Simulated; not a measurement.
Dy III, configuration [Xe] 4f9 6p1 (not the ground configuration).

All-electron calculation, Dirac Kohn-Sham, PBE, spin-unpolarised, spherical densities, point nucleus; open shells fill j = l - 1/2 first. Program: a radial shooting solver on a logarithmic mesh with Libxc functionals.

Energy parts (eV):
| part | energy |
|---|---|
| total | -331088.49 |
| kinetic | 363262.27 |
| electron-nucleus | -814963.76 |
| Hartree | 127786.36 |
| exchange-correlation | -7173.36 |

Orbitals (lengths in bohr, moments of r in powers of bohr; <r^-3> diverges for s and p1/2):
| orbital | occ. | eigenvalue (eV) | <r> | <r^-3> | <r^2> | <r^4> | small-component weight |
|---|---|---|---|---|---|---|---|
| 1s1/2 | 2 | -53626.67 | 0.02111 | - | 0.0006093 | 9.913e-07 | 6.08e-02 |
| 2s1/2 | 2 | -8945.584 | 0.08921 | - | 0.009460 | 0.0001553 | 1.35e-02 |
| 2p1/2 | 2 | -8508.031 | 0.07438 | - | 0.006847 | 0.00009557 | 1.35e-02 |
| 2p3/2 | 4 | -7707.817 | 0.08144 | 11000 | 0.008073 | 0.0001279 | 1.25e-02 |
| 3s1/2 | 2 | -2010.803 | 0.2341 | - | 0.06276 | 0.005958 | 4.31e-03 |
| 3p1/2 | 2 | -1820.133 | 0.2238 | - | 0.05828 | 0.005383 | 4.25e-03 |
| 3p3/2 | 4 | -1653.971 | 0.2372 | 2366 | 0.06523 | 0.006690 | 3.96e-03 |
| 3d3/2 | 4 | -1326.610 | 0.2097 | 400.2 | 0.05172 | 0.004772 | 3.84e-03 |
| 3d5/2 | 6 | -1290.337 | 0.2138 | 352.9 | 0.05365 | 0.005103 | 3.75e-03 |
| 4s1/2 | 2 | -417.7008 | 0.5294 | - | 0.3166 | 0.1458 | 1.38e-03 |
| 4p1/2 | 2 | -342.4786 | 0.5398 | - | 0.3318 | 0.1648 | 1.30e-03 |
| 4p3/2 | 4 | -305.2422 | 0.5701 | 531.1 | 0.3699 | 0.2048 | 1.19e-03 |
| 4d3/2 | 4 | -181.4181 | 0.6017 | 76.68 | 0.4204 | 0.2879 | 1.02e-03 |
| 4d5/2 | 6 | -174.6553 | 0.6125 | 66.55 | 0.4354 | 0.3090 | 9.91e-04 |
| 4f5/2 | 6 | -27.2939 | 0.8036 | 9.830 | 0.8403 | 1.906 | 6.04e-04 |
| 4f7/2 | 3 | -26.3515 | 0.8158 | 9.443 | 0.8684 | 2.055 | 5.92e-04 |
| 5s1/2 | 2 | -70.4439 | 1.277 | - | 1.833 | 4.954 | 2.93e-04 |
| 5p1/2 | 2 | -49.5684 | 1.422 | - | 2.291 | 8.035 | 2.36e-04 |
| 5p3/2 | 4 | -44.4506 | 1.515 | 72.05 | 2.598 | 10.35 | 2.09e-04 |
| 5d3/2 | 0 | -18.0127 | 2.199 | 5.116 | 5.641 | 55.24 | 9.84e-05 |
| 5d5/2 | 0 | -17.5727 | 2.247 | 4.377 | 5.886 | 60.02 | 9.43e-05 |
| 5f5/2 | 0 | -5.2597 | 5.821 | 0.09328 | 38.19 | 2232 | 1.29e-05 |
| 5f7/2 | 0 | -5.2512 | 5.835 | 0.09526 | 38.36 | 2249 | 1.31e-05 |
| 6s1/2 | 0 | -17.1795 | 3.236 | - | 11.69 | 197.1 | 5.11e-05 |
| 6p1/2 | 1 | -12.8904 | 3.813 | - | 16.23 | 379.7 | 3.74e-05 |
| 6p3/2 | 0 | -12.2197 | 3.995 | 9.692 | 17.80 | 453.5 | 3.47e-05 |

The highest occupied level is 6p1/2 at -12.890 eV. The configuration is held as typed, so some empty levels lie below it. Summed over all electrons, <r^2> = 50.68 bohr^2, which gives a Langevin (diamagnetic) susceptibility term of -40.1 x 10^-6 cm^3/mol. The density falls to 0.001 e/bohr^3 at r = 4.48 bohr.

Timing: the calculation behind this took 0.2 s on one thread (processor not recorded).
